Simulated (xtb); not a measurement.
C₂H₂Cl₂, triplet, at a GFN2-xTB geometry (a higher spin typed on purpose: for a closed-shell molecule this is an excited state). Base run: GFN2-xTB run with xtb.

The xtb input:
```
$ xtb mol.xyz --gfn 2 --uhf 2 --json

# file mol.xyz
6

Cl     1.84580219     0.10502188     0.36542902
C      0.62756750    -0.33863555    -0.77902184
C     -0.61363959     0.33010290    -0.79364259
Cl    -1.85199473    -0.10122815     0.33379943
H      0.79134647    -1.31157673    -1.21145625
H     -0.76964071     1.29827915    -1.23944078
```

Variants of this job, named by their change:

| change | ΔE vs base (kcal/mol) | dipole (D) | G_solv (kcal/mol) | SCF cycles |
|---|---|---|---|---|
| base | 0.000 | 0.71 | - | 10 |
| etemp = 1000 | 0.000 | 0.71 | - | 10 |
| etemp = 3000 | -0.254 | 0.69 | - | 9 |
| gbsa = acetonitrile | -3.95 | 0.85 | -4.17 | 10 |
| alpb = water | -1.22 | 0.93 | -1.77 | 10 |
| acc = 0.0001 | 0.000 | 0.71 | - | 16 |
| etemp = 10000 | -23.50 | 0.61 | - | 11 |

ALPB and GBSA are two models with their own fitted parameters for each solvent, which aren't always the measured dielectric constant.
